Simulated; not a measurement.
All-electron atom: Cn in [Rn] 5f14 6d9.75 7s2 7d0.25 (fractional occupations, a model configuration).

All-electron calculation, Dirac Kohn-Sham, PBE, spin-unpolarised, spherical densities, point nucleus; open shells are shared between the two j in proportion to 2j + 1. Program: a radial shooting solver on a logarithmic mesh with Libxc functionals.

Energy parts (Ry):
part                        energy
total                  -95048.7145
kinetic                139271.5654
electron-nucleus      -266727.6833
Hartree                 33820.4115
exchange-correlation    -1413.0082

Orbitals (lengths in bohr, moments of r in powers of bohr; <r^-3> diverges for s and p1/2; r(max) is where P^2 peaks):
| orbital | occ. | eigenvalue (Ry) | r(max) | <r^4> | <r^-3> | <1/r> |
|---|---|---|---|---|---|---|
| 1s1/2 | 2 | -14182.68 | 0.005187 | 6.072e-08 | - | 192.6 |
| 2s1/2 | 2 | -2882.314 | 0.03435 | 7.292e-06 | - | 51.46 |
| 2p1/2 | 2 | -2790.160 | 0.02249 | 3.861e-06 | - | 51.00 |
| 2p3/2 | 4 | -1988.421 | 0.03458 | 0.00001174 | 74070 | 28.75 |
| 3s1/2 | 2 | -771.0072 | 0.09920 | 0.0002647 | - | 17.86 |
| 3p1/2 | 2 | -730.5386 | 0.09052 | 0.0002161 | - | 17.64 |
| 3p3/2 | 4 | -536.6176 | 0.1139 | 0.0004812 | 20130 | 11.71 |
| 3d3/2 | 4 | -480.4800 | 0.08612 | 0.0002893 | 3648 | 11.61 |
| 3d5/2 | 6 | -447.6014 | 0.09180 | 0.0003536 | 2427 | 10.75 |
| 4s1/2 | 2 | -219.7630 | 0.2200 | 0.004989 | - | 7.541 |
| 4p1/2 | 2 | -200.8389 | 0.2150 | 0.004860 | - | 7.385 |
| 4p3/2 | 4 | -145.6296 | 0.2578 | 0.009662 | 5903 | 5.375 |
| 4d3/2 | 4 | -118.3524 | 0.2438 | 0.009151 | 1046 | 5.207 |
| 4d5/2 | 6 | -109.5071 | 0.2547 | 0.01078 | 670.5 | 4.899 |
| 4f5/2 | 6 | -73.70998 | 0.2082 | 0.008828 | 182.4 | 4.685 |
| 4f7/2 | 8 | -71.10991 | 0.2129 | 0.009524 | 165.1 | 4.571 |
| 5s1/2 | 2 | -56.76174 | 0.4388 | 0.07260 | - | 3.463 |
| 5p1/2 | 2 | -48.50188 | 0.4440 | 0.08020 | - | 3.332 |
| 5p3/2 | 4 | -32.73136 | 0.5246 | 0.1585 | 1678 | 2.556 |
| 5d3/2 | 4 | -21.31834 | 0.5423 | 0.2105 | 268.5 | 2.352 |
| 5d5/2 | 6 | -19.10462 | 0.5648 | 0.2504 | 168.3 | 2.225 |
| 6s1/2 | 2 | -10.18061 | 0.8708 | 1.280 | - | 1.530 |
| 6p1/2 | 2 | -7.26441 | 0.9175 | 1.748 | - | 1.406 |
| 5f5/2 | 6 | -5.67756 | 0.6084 | 0.5549 | 33.68 | 1.850 |
| 5f7/2 | 8 | -5.21406 | 0.6209 | 0.6145 | 29.92 | 1.801 |
| 6p3/2 | 4 | -4.01725 | 1.114 | 4.252 | 319.5 | 1.068 |
| 6d3/2 | 3.9 | -0.90027 | 1.345 | 17.86 | 30.42 | 0.7894 |
| 7s1/2 | 2 | -0.83601 | 2.049 | 67.55 | - | 0.5363 |
| 6d5/2 | 5.85 | -0.66355 | 1.433 | 26.85 | 17.17 | 0.7223 |
| 7d3/2 | 0.1 | -0.02022 | 23.65 | 483800 | 0.002320 | 0.04691 |
| 7d5/2 | 0.15 | -0.02020 | 23.67 | 485300 | 0.001976 | 0.04681 |

The highest occupied level is 7d5/2 at -0.275 eV. Summed over all electrons, <r^2> = 226.3 bohr^2, which gives a Langevin (diamagnetic) susceptibility term of -179 x 10^-6 cm^3/mol. The density falls to 0.001 e/bohr^3 at r = 4.23 bohr.

Cost: the run behind this needed 0.8 s (wall time) on one thread (processor not recorded).
